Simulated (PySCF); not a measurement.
Problem. Write a Z-matrix for In(PH3)Me3, `[CH3][In]([CH3])([CH3])<-[PH3]` as optimised with PBE0-D3(BJ)/def2-SVP.

Solution. 
Z-matrix in Å and degrees, rows numbered from 1:
```
In
P   1  2.8888
H   2  1.4212  1  120.93
H   2  1.4212  1  120.53  3  -120.79
H   2  1.4211  1  119.61  3   119.76
C   1  2.1839  2   95.04  3    58.80
H   6  1.1017  1  109.71  2   176.39
H   6  1.1007  1  111.51  2    57.25
H   6  1.1007  1  111.39  2   -64.47
C   1  2.1828  2   95.08  3   -61.45
H  10  1.1018  1  109.57  2   178.00
H  10  1.1007  1  111.49  2    59.03
H  10  1.1006  1  111.58  2   -62.86
C   1  2.1840  2   93.92  3   178.63
H  14  1.1008  1  111.46  2    57.68
H  14  1.1006  1  111.61  2   -64.12
H  14  1.1019  1  109.77  2   176.57
```

P2 (phosphorus bonded to In and 3 H) has angles from 96.7° to 120.9°. All 3 C–In bonds measure 2.183 to 2.184 Å. In1 (indium bonded to 3 C and P) has angles from 93.9° to 119.5°.

Theory: PBE0-D3(BJ)/def2-SVP geometry optimisation, gas phase, def2 core potentials past Kr (PySCF).

Point group: near C3v, missed by 0.14 Å at most; the miss may be what the optimiser left on a soft mode (C3 holds within 0.08 Å). No PBE0-D3(BJ)/def2-SVP frequencies stand behind this structure, so it isn't proved a minimum.

Time: 4.4 min wall; peak memory 0.57 GiB. Hardware: Arm Neoverse N1, one thread, no GPU, shared host. These figures are those of the optimisation.
